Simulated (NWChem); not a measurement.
System: InNH4OCl2; SMILES of its parts N.[In]([Cl])([OH])[Cl]

The following NWChem deck was run.

```
start job
memory heap 200 mb stack 900 mb global 1100 mb
geometry units angstroms noautoz
  In    -0.116019     0.002862     0.166266
  Cl     1.050027     2.024352    -0.176675
  Cl     1.101265    -1.992562    -0.148441
  O     -1.758443    -0.009092     1.317714
  H     -1.585774     0.040081     2.263638
  N     -1.532425    -0.034246    -1.629134
  H     -2.462329    -0.038530    -1.203882
  H     -1.430395    -0.869696    -2.205634
  H     -1.448152     0.788223    -2.226760
end
basis spherical
  In library def2-svp
  Cl library def2-svp
  O library def2-svp
  H library def2-svp
  N library def2-svp
end
ecp
  In library def2-ecp
end
dft
  xc xcamb88 1.00 lyp 1.0 hfexch 1.00
  cam 0.33 cam_alpha 0.0 cam_beta 1.0
  iterations 150
  mulliken
end
task dft energy
```

Excerpt of the output:

```
             Northwest Computational Chemistry Package (NWChem) 7.3.0
             --------------------------------------------------------

 C1  symmetry detected

                             Geometry "geometry" -> ""
                             -------------------------

 Output coordinates in angstroms (scale by  1.889725989 to convert to a.u.)

  No.       Tag          Charge          X              Y              Z
 ---- ---------------- ---------- -------------- -------------- --------------
    1 In                  49.0000    -0.12826265     0.00031824     0.16833828
    2 Cl                  17.0000     1.09246605     2.00953435    -0.02288332
    3 Cl                  17.0000     1.09475271    -2.00780020    -0.01667940
    4 O                    8.0000    -1.89338613     0.00168764     1.12116000
    5 H                    1.0000    -1.83125710     0.04352295     2.08105300
    6 N                    7.0000    -1.32678091    -0.00979294    -1.77960830
    7 H                    1.0000    -2.29978783    -0.00527336    -1.46525793
    8 H                    1.0000    -1.16788654    -0.84318955    -2.34612550
    9 H                    1.0000    -1.16436209     0.81491497    -2.35770087

 Effective nuclear repulsion energy (a.u.)     755.1173103072

                                 NWChem DFT Module
                                 -----------------

 Summary of "ao basis" -> "ao basis" (spherical)
 ------------------------------------------------------------------------------
       Tag                 Description            Shells   Functions and Types
 ---------------- ------------------------------  ------  ---------------------
 In                         def2-svp                10       26   4s4p2d
 Cl                         def2-svp                 8       18   4s3p1d
 O                          def2-svp                 6       14   3s2p1d
 H                          def2-svp                 3        5   2s1p
 N                          def2-svp                 6       14   3s2p1d

            General Information
            -------------------
          SCF calculation type: DFT
          Wavefunction type:  closed shell.
          No. of atoms     :     9
          No. of electrons :    74
           Alpha electrons :    37
            Beta electrons :    37
          Charge           :     0
          Spin multiplicity:     1
          Use of symmetry is: off; symmetry adaption is: off
          Maximum number of iterations: 150
          AO basis - number of functions:   110
                     number of shells:    50
          Convergence on energy requested:  1.00D-06
          Convergence on density requested:  1.00D-05
          Convergence on gradient requested:  5.00D-04

              XC Information
              --------------
                     Hartree-Fock (Exact) Exchange  1.000
                   CAM-Becke88 Exchange Functional  1.000
              Lee-Yang-Parr Correlation Functional  1.000

           Range-Separation Parameters
           ---------------------------
           Alpha           :  0.00
           Beta            :  1.00
           Gamma           :  0.33
           Short-Range HF  :     F

             Grid Information
             ----------------
          Grid used for XC integration:  medium
          Radial quadrature: Mura-Knowles
          Angular quadrature: Lebedev.
          Tag              B.-S. Rad. Rad. Pts. Rad. Cut. Ang. Pts.
          ---              ---------- --------- --------- ---------
          In                  1.55      123           9.0       590
          Cl                  1.00       88          11.0       590
          O                   0.60       49          10.0       434
          H                   0.35       45          11.0       434
          N                   0.65       49          10.0       434
          Grid pruning is: on
          Number of quadrature shells:   577
          Spatial weights used:  Erf1

      Superposition of Atomic Density Guess
      -------------------------------------

 Sum of atomic energies:       -1267.62979179

      Non-variational initial energy
      ------------------------------

 Total energy =   -1239.719105
 1-e energy   =   -2611.869451
 2-e energy   =     956.704166
 HOMO         =      -0.413703
 LUMO         =      -0.062343

     ---------------------------------------------
      Total Density - Mulliken Population Analysis
     ---------------------------------------------

    Atom       Charge   Shell Charges
 -----------   ------   -------------------------------------------------------
    1 In  21    19.55   2.59 -0.60  0.57  0.15  3.23  2.76  0.52  0.20  9.72  0.40
    2 Cl  17    17.55   2.00  1.99  1.23  0.72  5.94  2.18  3.47  0.01
    3 Cl  17    17.55   2.00  1.99  1.23  0.72  5.94  2.18  3.47  0.01
    4 O    8     8.99   1.99  1.11  0.69  3.12  2.07  0.00
    5 H    1     0.66   0.54  0.07  0.06
    6 N    7     7.45   1.99  1.00  0.42  2.45  1.59  0.01
    7 H    1     0.75   0.59  0.12  0.04
    8 H    1     0.75   0.59  0.12  0.04
    9 H    1     0.75   0.59  0.12  0.04

   convergence    iter        energy       DeltaE   RMS-Dens  Diis-err
 ---------------- ----- ----------------- --------- --------- ---------
 d= 0,ls=0.0,diis     1  -1241.5866647427 -1.66D+03  1.32D-02  1.14D+00
 d= 0,ls=0.0,diis     2  -1241.5977255919 -1.11D-02  6.02D-03  1.23D+00
 d= 0,ls=0.0,diis     3  -1241.7093412783 -1.12D-01  1.41D-03  5.25D-02
 d= 0,ls=0.0,diis     4  -1241.7141731058 -4.83D-03  5.10D-04  3.02D-03
 d= 0,ls=0.0,diis     5  -1241.7145546851 -3.82D-04  9.67D-05  1.08D-04
  Resetting Diis
 d= 0,ls=0.0,diis     6  -1241.7145719368 -1.73D-05  3.45D-05  4.17D-06
 d= 0,ls=0.0,diis     7  -1241.7145730557 -1.12D-06  6.70D-06  3.67D-07
 d= 0,ls=0.0,diis     8  -1241.7145730979 -4.22D-08  2.60D-06  2.63D-07

[...]
```

Level: LC-BLYP (range parameter 0.33 per bohr)/def2-SVP with def2 effective core potentials on In. Geometry: optimised at PBE0/def2-SVP. Not confirmed as a minimum by frequencies. def2 effective core potentials on In; no spin-orbit coupling.
